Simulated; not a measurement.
Consider the formal exchange of groups at a Ge–Si bond: `F[SiH]([SiH3])[GeH3]` + `OCF` → `O[CH](F)[GeH3]` + `F[SiH2][SiH3]`.

Gas-phase electronic energies from the program, PBE0-D4/def2-TZVP geometries. CBS: MP2 limit from def2 TZ/QZ plus the TZ coupled-cluster correction, frozen cores. For Ge outer-core shells are correlated without core-valence functions, which leaves a few kJ/mol of doubt a bond. Scalar relativity is left out up to krypton. One conformer a species, not always the lowest.

```csv
species,HF/CBS(def2) energy (Eh)
`F[SiH]([SiH3])[GeH3]`,-2756.94152
`OCF`,-214.01602
`O[CH](F)[GeH3]`,-2290.57622
`F[SiH2][SiH3]`,-680.36248
```

Q: Work out ΔE.

A: ΔE = (-2290.57622) + (-680.36248) − (-2756.94152) − (-214.01602) = 0.01884 Eh = +49.5 kJ/mol. CCSD(T)/CBS gives +53.1 kJ/mol.

Q: What do rigid-rotor, harmonic-oscillator terms from PBE0-D4/def2-TZVP frequencies (298.15 K, 1 bar) make of the CCSD(T)/CBS value? (Best estimate.)

A: The calculation gave: ΔZPE = -8.3 kJ/mol, ΔH = +43.4 kJ/mol, ΔS = -9 J/(mol·K), ΔG = +46.0 kJ/mol.

Largest T1 diagnostic among the species: 0.013.

At CCSD(T), def2-SVP lies −4.5 kJ/mol from the extrapolated value and def2-TZVPP −1.6 kJ/mol. Leaving LDA and LC-ωPBE aside and taking each functional with its dispersion term where it has one, the values, not all of them listed here, spread over 11.7 kJ/mol, from ωB97M-V to HSE06-D4.

Wall-clock times of runs on species here (6 to 11 atoms): HSE06-D4/def2-TZVPP single point (2 runs), 1 to 1.6 s each on 2 threads; PBE0-D4/def2-TZVP vibrational analysis (4 runs), 24 s to 3.2 min each on 2 to 4 threads. They ran on Arm Neoverse V1 or Intel Xeon 6975P-C (where recorded). Some hosts were shared with other jobs. The program was a development build.
